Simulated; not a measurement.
Reactions of `[CH3][Al]([SiH3])[SiH3]`.

Isolated molecules relaxed with PBE0-D4/def2-TZVP; ΔE leaves out vibrations. CBS: MP2 limit from def2 TZ/QZ plus the TZ coupled-cluster correction, frozen cores. This one scheme is used for every species, atoms too. DFT in def2-TZVPP. Open shells (•) are unrestricted, without spin–orbit coupling. Spin–orbit coupling would lower the free atoms: a little for Al, C, Si. For Ge outer-core shells are correlated without core-valence functions, so the limit isn't a true one: a few kJ/mol of doubt a bond, and 10 to 20 or more in all where bonds break to atoms. Scalar relativity is left out up to krypton. One conformer a species, not always the lowest.

```json
{"reaction": "`[CH3][Al]([SiH3])[SiH3]` → `[CH3][AlH][SiH3]` + `[SiH2]`", "CCSD(T)/CBS(def2) (kJ/mol)": "246"}
{"reaction": "`[CH3][Al]([SiH3])[SiH3]` + `C=N` → `C=[N][Al]([SiH3])[SiH3]` + CH₄", "CCSD(T)/CBS(def2) (kJ/mol)": "-93"}
{"reaction": "`[CH3][Al]([SiH3])[SiH3]` + `CF` → `F[CH2][Al]([SiH3])[SiH3]` + CH₄", "CCSD(T)/CBS(def2) (kJ/mol)": "?"}
{"reaction": "`[CH3][Al]([SiH3])[SiH3]` + `[OH][GeH2][O][SiH3]` → `[SiH3][O][GeH2][O][SiH3]` + `[CH3][AlH][SiH3]`", "CCSD(T)/CBS(def2) (kJ/mol)": "-91"}
{"reaction": "`[CH3][Al]([SiH3])[SiH3]` + `COB(N)O` → `COB(N)O[SiH3]` + `[CH3][AlH][SiH3]`", "CCSD(T)/CBS(def2) (kJ/mol)": "?"}
{"reaction": "`[CH3][Al]([SiH3])[SiH3]` + `O[SiH3]` → `[CH3][Al]([SiH3])[O][SiH3]` + SiH₄", "CCSD(T)/CBS(def2) (kJ/mol)": "-164"}
{"reaction": "`[CH3][Al]([SiH3])[SiH3]` → Al• + C• + 9 H• + 2 Si•", "CCSD(T)/CBS(def2) (kJ/mol)": "3954"}
{"reaction": "`[CH3][Al]([SiH3])[SiH3]` + HCl → `[CH3][Al]([SiH3])[Cl]` + SiH₄", "CCSD(T)/CBS(def2) (kJ/mol)": "?"}
{"reaction": "`[CH3][Al]([SiH3])[SiH3]` + SiH₄ → `[SiH3][Al]([SiH3])[SiH3]` + CH₄", "CCSD(T)/CBS(def2) (kJ/mol)": "-15"}
{"reaction": "`[CH3][Al]([SiH3])[SiH3]` + CH₃NH₂ → `C[NH][Al]([CH3])[SiH3]` + SiH₄", "CCSD(T)/CBS(def2) (kJ/mol)": "-96"}
```

Question: Fill in the missing values. (An estimate is asked.)

Answer: The calculation gave: `[CH3][Al]([SiH3])[SiH3]` + `CF` → `F[CH2][Al]([SiH3])[SiH3]` + CH₄: +16.0 kJ/mol; `[CH3][Al]([SiH3])[SiH3]` + `COB(N)O` → `COB(N)O[SiH3]` + `[CH3][AlH][SiH3]`: -79.1 kJ/mol; `[CH3][Al]([SiH3])[SiH3]` + HCl → `[CH3][Al]([SiH3])[Cl]` + SiH₄: -169.7 kJ/mol.

Largest T1 diagnostic: 0.018, for Al•.

Wall times of runs on species here (2 to 15 atoms): PBE0-D4/def2-TZVPP single point (20 runs), 0.2 to 4.8 s each on 2 to 8 threads, plus one NVIDIA H100 GPU for 2 of the runs; PBE0-D4/def2-TZVP relaxation (20 runs), 0.65 s to 7.6 min each on 2 to 8 threads, plus one NVIDIA H100 GPU for 2 of the runs; CCSD(T)/def2-TZVPP single point (20 runs), 0.25 s to 23 min each on 2 to 8 threads, plus one NVIDIA H100 GPU for 2 of the runs; PBE0-D4/def2-TZVP vibrational analysis (16 runs), 0.9 s to 4.7 min each on 2 to 8 threads, plus one NVIDIA H100 GPU for one of the runs. They ran on various AMD EPYC, Arm Neoverse and Intel Xeon processors (where recorded). Some hosts and some GPUs were shared, so the times are rough. The program was a development build.
